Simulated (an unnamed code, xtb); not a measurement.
GFN2-xTB against B3LYP (VWN5)-D3(BJ) for SnH2(CH3)2, multiplicity 1. Each level is taken at its own relaxed geometries (xtb for GFN2-xTB; the unnamed code for the rest; where no basis is named, def2-TZVP with def2 ECPs; correlated levels with the program's default frozen cores; DFT functionals carry a dispersion term only where D3 is named).

The structure compared is the lowest at B3LYP (VWN5)-D3(BJ) among those that both levels reach and that pass the checks made (modes over 15 cm⁻¹, clear bonding, no singlet with degenerate open orbitals and, where defined, T1 under 0.022 for singlets or 0.03 for open shells and <S²> within 0.1 of the pure value). Its geometry at B3LYP (VWN5)-D3(BJ):

```xyz
11

Sn    -0.4197    -0.7270     0.0000
H     -0.8679    -1.6291     1.3940
H     -0.9769    -1.5662    -1.3940
C      1.7316    -0.5330    -0.0792
H      2.0874    -0.0095     0.8077
H      2.1985    -1.5162    -0.1211
H      2.0186     0.0338    -0.9643
C     -1.3273     1.2331     0.0792
H     -1.0519     1.8030    -0.8077
H     -2.4123     1.1459     0.1211
H     -0.9800     1.7651     0.9643
```
Charge 0, spin multiplicity 1.

```tsv
quantity	GFN2-xTB	B3LYP (VWN5)-D3(BJ)	MP2	GFN2-xTB − B3LYP (VWN5)-D3(BJ)
Cs saddle (mode on H atoms) above the C2v minimum (kcal/mol)	0.5	0.5	0.6	0.0
mean C–H bond (Å)	1.084	1.089	1.090	-0.006
mean C–Sn bond (Å)	2.162	2.162	2.128	+0.001
mean Sn–H bond (Å)	1.677	1.720	1.695	-0.043
highest mode (cm⁻¹)	3057	3132	3186	-75
harmonic zero-point energy (kcal/mol)	52.36	53.31	54.50	-0.95
```

Energy differences are electronic, without zero-point terms. The ab initio and DFT runs are restricted. MP2 started from a stationary point reached with B3LYP (VWN5)-D3(BJ)/def2-TZVP with def2 ECPs. Only some starts were tried; other isomers or loose complexes may lie lower. Modes are matched by rank, not by symmetry. 

B3LYP (VWN5)-D3(BJ) is itself an approximate functional, so these are differences between two approximations. Differences are taken before rounding.
Bonds are judged by distance (1.2 times the sum of covalent radii, 1.32 for bridging hydrogen, 1.5 where pieces are held stiffly; atoms across a flat four-ring of two O, N, S or halogen bridges, and doubly bridged s-block atoms, are not joined).
